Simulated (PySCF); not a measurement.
OW (SMILES [O]=[W]), triplet, geometry from GFN2-xTB (such geometries of metal compounds can be far from the true shape) (core potentials on W).

PySCF was given this input:
```python
from pyscf import gto, scf

mol = gto.Mole()
mol.atom = '''
    W    -0.00000000   -0.00000000   -0.16586381
    O     0.00000000    0.00000000    1.53424026
'''
mol.basis = 'def2-tzvp'
mol.ecp = {'W': 'def2-tzvp'}
mol.spin = 2
mol.verbose = 4
mol.build()

mf = scf.UHF(mol)
mf.kernel()
```

Q: Predict the total energy from PySCF with HF/def2-TZVP.

A: -141.1914 Eh

Q: Estimate the <S^2> that HF/def2-TZVP returns for this input.

A: 2.055

Q: What nuclear repulsion energy does HF/def2-TZVP give?

A: 34.8613 Eh

Q: What Mulliken (on the basis functions themselves) charges in atom order does HF/def2-TZVP give?

A: W1 0.63, O2 -0.63

Q: Estimate the HOMO energy that HF/def2-TZVP returns for this input.

A: -7.47 eV

Q: What is the computed number of basis functions (HF/def2-TZVP)?

A: 71

These values belong to the state on which the SCF converged, which isn't shown to be the lowest.
